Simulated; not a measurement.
All-electron atom: Sg2+ in [Rn] 5f14 6d3 7s1 (the NIST ground configuration). Method: scalar-relativistic Kohn-Sham, exchange-only LDA, spin-polarised, spherical densities, finite nucleus; open shells are filled with parallel spins first (spin-orbit coupling, left out, can overturn this in heavy ions); Fermi nuclear charge, rms radius 5.97 fm (estimated from 0.836 A^(1/3) + 0.57 fm); computed with a radial shooting solver on a logarithmic mesh with Libxc functionals.

Unscreened Slater integrals over Kohn-Sham orbitals (eV). They are taken over the spin-up orbitals.

\begin{tabular}{lr}
integral & value \\ \hline
F0(6d,6d) & 11.829 \\
F2(6d,6d) & 6.2815 \\
F4(6d,6d) & 4.1765 \\
F0(6d,7s) & 10.154 \\
G2(6d,7s) & 3.9371 \\
F0(6d,5f) & 14.848 \\
F2(6d,5f) & 4.2824 \\
F4(6d,5f) & 2.1221 \\
G1(6d,5f) & 1.7586 \\
G3(6d,5f) & 1.4499 \\
G5(6d,5f) & 1.1308 \\
F0(6d,6p) & 13.825 \\
F2(6d,6p) & 6.5432 \\
G1(6d,6p) & 7.1472 \\
G3(6d,6p) & 4.4749 \\
F0(7s,7s) & 9.2376 \\
F0(7s,5f) & 11.688 \\
G3(7s,5f) & 0.58260 \\
F0(7s,6p) & 11.124 \\
G1(7s,6p) & 1.3499 \\
F0(5f,5f) & 28.491 \\
F2(5f,5f) & 14.309 \\
F4(5f,5f) & 9.4377 \\
F6(5f,5f) & 6.9707 \\
F0(5f,6p) & 20.799 \\
F2(5f,6p) & 8.5845 \\
G2(5f,6p) & 4.7504 \\
G4(5f,6p) & 3.6393 \\
F0(6p,6p) & 17.862 \\
F2(6p,6p) & 9.7723 \\
\end{tabular}

Derived for the open shells (J is the average intra-shell exchange parameter used in DFT+U). 6d: Racah B = F2/49 - 5 F4/441 = 0.08084 eV, C = 35 F4/441 = 0.3315 eV, C/B = 4.10, F4/F2 = 0.665, J = (F2 + F4)/14 = 0.7470 eV.

The run behind this took 4.4 s of wall time on one thread (processor not recorded).
